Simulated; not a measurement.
Vertical singlet–triplet gap (eV) of eight silicon and germanium compounds: PBE beside CAM-B3LYP, computed with an electronic-structure code for isolated molecules in the bases named; differences from unrounded values. The eight are the first of their class met in an unordered collection, after screening for sound electronic states; none was chosen by its value. Functionals give these values as differences of separate SCF runs (ΔSCF), EOM-CCSD as a root; each molecule has one DFT geometry for both levels.

| molecule | basis | CAM-B3LYP |
|---|---|---|
| C₂H₉FOSi₂, SMILES C[Si@H](O)[C@H](F)[SiH3] | def2-SVPD | 6.66 |
| Si(CCH)(Cl)2(H) (C₂H₂Cl₂Si), SMILES C#C[SiH](Cl)Cl | def2-SVPD | 5.01 |
| 3-silylprop-2-yn-1-amine (C₃H₇NSi), SMILES NCC#C[SiH3] | def2-SVPD | 5.06 |
| C2H4FNSi, SMILES [C@H]1(N=C[SiH2]1)F | def2-SVPD | 3.37 |
| C2H5N3Si, SMILES N[SiH]1N=CC=N1 | def2-SVPD | 3.06 |
| Si(H)(NH2)3 (H₇N₃Si), SMILES [SiH](N)(N)N | def2-SVPD | 6.55 |
| C2H12N2Si2, SMILES C[SiH2]CN[SiH2]N | def2-SVPD | 5.70 |
| CH3BrGeO, SMILES C[O][Ge][Br] (connectivity only; charge and spin as stated), neutral, multiplicity 1 | def2-SVPD | 3.34 |

Estimate the PBE values and say how PBE differs from CAM-B3LYP over the set. (The exact figures need the calculation; the answer reports its results.)


| molecule | PBE | difference |
|---|---|---|
| C₂H₉FOSi₂, SMILES C[Si@H](O)[C@H](F)[SiH3] | 5.84 | -0.82 |
| Si(CCH)(Cl)2(H) (C₂H₂Cl₂Si), SMILES C#C[SiH](Cl)Cl | 4.93 | -0.08 |
| 3-silylprop-2-yn-1-amine (C₃H₇NSi), SMILES NCC#C[SiH3] | 4.79 | -0.27 |
| C2H4FNSi, SMILES [C@H]1(N=C[SiH2]1)F | 3.25 | -0.12 |
| C2H5N3Si, SMILES N[SiH]1N=CC=N1 | 2.61 | -0.45 |
| Si(H)(NH2)3 (H₇N₃Si), SMILES [SiH](N)(N)N | 5.56 | -0.99 |
| C2H12N2Si2, SMILES C[SiH2]CN[SiH2]N | 5.12 | -0.58 |
| CH3BrGeO, SMILES C[O][Ge][Br] (connectivity only; charge and spin as stated), neutral, multiplicity 1 | 3.29 | -0.05 |
PBE lies below CAM-B3LYP in 8 and above it in 0 of the eight; the mean signed difference is -0.42 and the largest -0.99 eV.
